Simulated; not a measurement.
Reactions of `C[SiH](S)CF`.

Isolated molecules relaxed with PBE0-D4/def2-TZVP; ΔE leaves out vibrations. CBS: MP2 limit from def2 TZ/QZ plus the TZ coupled-cluster correction, frozen cores. This one scheme is used for every species. DFT in def2-TZVPP. Elements past krypton have def2 core potentials. For Ge, I outer-core shells are correlated without core-valence functions, which leaves a few kJ/mol of doubt a bond. Scalar relativity is left out up to krypton. Each species was taken in one conformer, which may not be the lowest.

```tsv
reaction	PBE0-D4 (kJ/mol)
`C[SiH](S)CF` + `CBF` → `C[SiH](F)S` + `CBCF`	-8
`C[SiH](S)CF` + `B[SiH]([SiH3])Cl` → `B[SiH](C)S` + `FC[SiH]([SiH3])Cl`	14
`C[SiH](S)CF` + `[Cl][GeH2][I]` → `C[SiH](I)CF` + `[SH][GeH2][Cl]`	1
`C[SiH](S)CF` + `OBC(F)S` → `FC[SiH](F)S` + `CC(S)BO`	-161
`C[SiH](S)CF` + `O[SiH2]OCS` → `C[SiH](S)CS` + `O[SiH2]OCF`	-41
`C[SiH](S)CF` + SiH₄ → `C[SiH]([SiH3])CF` + H₂S	59
`C[SiH](S)CF` + `N[SiH3]` → `C[SiH](S)N[SiH3]` + fluoromethane	-82
`C[SiH](S)CF` + `[NH2][AlH][OH]` → `C[SiH2]CF` + `[NH2][Al]([OH])[SH]`	-42
`C[SiH](S)CF` + H–F → `C[SiH](F)S` + fluoromethane	-151
`C[SiH](S)CF` + HCl → `C[SiH](S)Cl` + fluoromethane	-119
```

(1) Give the CCSD(T)/CBS values in the same order. (An estimate is asked.)

Largest T1 diagnostic: 0.013, for `OBC(F)S`.

## Answers

(1) The calculation gave: -12, 12, -1, -174, -44, 67, -87, -44, -157, -119 kJ/mol.

Wall times of runs on species here (2 to 14 atoms): PBE0-D4/def2-TZVPP single point (28 runs), 0.15 to 8.5 s each on 2 to 4 threads, plus one NVIDIA H100 GPU for one of the runs; PBE0-D4/def2-TZVP vibrational analysis (20 runs), 1.2 s to 5.8 min each on 2 to 4 threads. They ran on various AMD EPYC, Arm Neoverse and Intel Xeon processors (where recorded). Some hosts and some GPUs were shared, so the times are rough. The program was a development build.
